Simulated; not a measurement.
Fe I, 26 electrons, occupied as [Ar] 3d6 4s2.

Method: scalar-relativistic Kohn-Sham, PBE, spin-polarised, spherical densities, finite nucleus; open shells are filled with parallel spins first; Fermi nuclear charge, rms radius 3.7377 fm; computed with a radial shooting solver on a logarithmic mesh with Libxc functionals.

Energy parts (hartree):
total: -1272.58141
kinetic: 1287.80484
electron-nucleus: -3043.24334
Hartree: 538.56689
exchange-correlation: -55.70980

Orbitals (lengths in bohr, moments of r in powers of bohr; r(90%) holds 90 % of the orbital's charge):
| orbital | occ. | eigenvalue (hartree) | r(90%) | <r^2> | <r^4> |
|---|---|---|---|---|---|
| 1s down | 1 | -257.1812 | 0.104 | 0.004596 | 0.00005432 |
| 1s up | 1 | -257.1810 | 0.104 | 0.004596 | 0.00005433 |
| 2s up | 1 | -30.13252 | 0.414 | 0.08426 | 0.01240 |
| 2s down | 1 | -30.06432 | 0.413 | 0.08399 | 0.01231 |
| 2p up | 3 | -25.66806 | 0.386 | 0.06831 | 0.009497 |
| 2p down | 3 | -25.61642 | 0.385 | 0.06802 | 0.009409 |
| 3s up | 1 | -3.51166 | 1.21 | 0.7573 | 0.9321 |
| 3s down | 1 | -3.35428 | 1.22 | 0.7630 | 0.9507 |
| 3p up | 3 | -2.26238 | 1.32 | 0.8649 | 1.319 |
| 3p down | 3 | -2.10827 | 1.33 | 0.8776 | 1.373 |
| 3d up | 5 | -0.32676 | 1.95 | 1.650 | 7.867 |
| 4s up | 1 | -0.20690 | 4.46 | 9.923 | 171.3 |
| 3d down | 1 | -0.19144 | 2.21 | 2.088 | 15.00 |
| 4s down | 1 | -0.17827 | 4.78 | 11.28 | 224.7 |
| 4p up | 0 | -0.05354 | 6.87 | 22.27 | 982.7 |
| 4p down | 0 | -0.04400 | 7.59 | 26.98 | 1456 |

The highest occupied level is 4s down at -4.851 eV. For comparison, the ionisation energy in NIST's Atomic Spectra Database is 7.902 eV (measured). In exact Kohn-Sham theory the highest level is minus the ionisation energy, but local and semilocal functionals leave it too shallow, through self-interaction and a potential that decays too fast; potentials with the right tail come closer. The electron density at the nucleus is 1.522e+04 e/bohr^3 (large components only). The density falls to 0.001 e/bohr^3 at r = 4.47 bohr. The spin density at the nucleus is 0.079 e/bohr^3 (1s -0.014, 2s -2.030, 3s 0.982, 4s 1.141). Spin moment in Bohr magnetons: 4.

Timing: the run behind this needed 0.19 s of wall time on one thread (processor not recorded).
